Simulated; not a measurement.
`O=CO[SiH2]CO` and `O=CO[SiH2][SiH2]O` differ in one atom or group.

PBE0-D4/def2-TZVP geometries, multiplicity 1. Each molecule was computed in one conformer, which needn't be the lowest.

```csv
property,`O=CO[SiH2]CO`
size of the dipole moment (ωB97M-V/def2-TZVPP) / D,1.32
HOMO energy (PBE/def2-TZVPP) / eV,-6.53
HOMO–LUMO gap (PBE/def2-TZVPP) / eV,5.03
HOMO energy (PBE0/def2-TZVPP) / eV,-8.21
LUMO energy (B3LYP/def2-TZVPP) / eV,-0.65
LUMO energy (PBE/def2-TZVPP) / eV,-1.50
```

What does the change do to each property? (Best estimate.)

The calculation gave: 
```tsv
property	`O=CO[SiH2][SiH2]O`	shift
size of the dipole moment (ωB97M-V/def2-TZVPP) / D	2.31	0.99
HOMO energy (PBE/def2-TZVPP) / eV	-6.69	-0.16
HOMO–LUMO gap (PBE/def2-TZVPP) / eV	4.83	-0.20
HOMO energy (PBE0/def2-TZVPP) / eV	-7.95	0.26
LUMO energy (B3LYP/def2-TZVPP) / eV	-1.01	-0.36
LUMO energy (PBE/def2-TZVPP) / eV	-1.86	-0.36
```

With PBE0 the HOMO rises by 0.26 eV and the LUMO falls by 0.38 eV, so the gap narrows by about 0.64 eV. PBE moves the HOMO by -0.16 eV and ωB97M-V by 0.61 eV. Dipoles are sizes alone; their direction can turn.

B3LYP here is the variant with VWN-RPA as its local correlation; programs differ in this.

Positive LUMOs are unbound, so they and the gaps depend on the basis.

Wall times of runs on species here (12 atoms): PBE0-D4/def2-TZVPP single point (2 runs), 2.1 to 3.2 s each on 2 to 4 threads, plus one NVIDIA H100 GPU for one of the runs; PBE0-D4/def2-TZVP relaxation (2 runs), 20 to 38 s each on 2 to 4 threads, plus one NVIDIA H100 GPU for one of the runs. They ran on AMD EPYC 7R13 or Arm Neoverse V2. The hosts and some GPUs were shared with other jobs. The program was a development build.
